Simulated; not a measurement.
Cf I, configuration [Rn] 5f10 7s2 (the NIST ground configuration).

Calculated with a radial shooting solver on a logarithmic mesh with Libxc functionals: scalar-relativistic Kohn-Sham, r2SCAN, spin-unpolarised, spherical densities, finite nucleus; meta-GGA in the generalised Kohn-Sham scheme; Fermi nuclear charge, rms radius 5.84 fm (estimated from 0.836 A^(1/3) + 0.57 fm); hard spherical wall at 6 bohr.

Energy parts (eV):
total: -895710.21
kinetic: 1082839.26
electron-nucleus: -2294788.97
Hartree: 330664.96
exchange-correlation: -14425.46

Orbitals (lengths in bohr, moments of r in powers of bohr; r(max) is where P^2 peaks):
orbital	occ.	eigenvalue (eV)	r(max)	<1/r>	<r^2>
1s	2	-135630.4	0.007210	138.0	0.0002180
2s	2	-26031.36	0.04368	32.60	0.003226
2p	6	-21114.09	0.03806	26.21	0.002992
3s	2	-6718.177	0.1241	11.95	0.02067
3p	6	-5369.024	0.1285	10.17	0.02277
3d	10	-4306.509	0.1055	9.353	0.01910
4s	2	-1780.334	0.2757	5.228	0.09407
4p	6	-1339.492	0.2975	4.527	0.1116
4d	10	-932.7564	0.3001	4.083	0.1210
4f	14	-516.8634	0.2582	3.740	0.1159
5s	2	-404.6260	0.5649	2.394	0.3907
5p	6	-265.0399	0.6301	2.047	0.5007
5d	10	-127.0607	0.7033	1.719	0.6800
6s	2	-55.4623	1.191	1.013	1.918
6p	6	-23.1104	1.446	0.7771	3.142
5f	10	-2.1327	0.8694	1.134	1.811
7s	2	-1.7287	3.175	0.3681	11.76
6d	0	1.6978	2.330	0.4408	8.810
7p	0	4.3495	3.765	0.3400	14.23
6f	0	14.1405	3.952	0.3299	15.09

The highest occupied level is 7s at -1.729 eV. The density falls to 0.001 e/bohr^3 at r = 4.78 bohr. Summed over all electrons, <r^2> = 79.00 bohr^2, which gives a Langevin (diamagnetic) susceptibility term of -62.6 x 10^-6 cm^3/mol.

Time and hardware: the run behind this needed 0.21 s of wall time on one thread (processor not recorded).
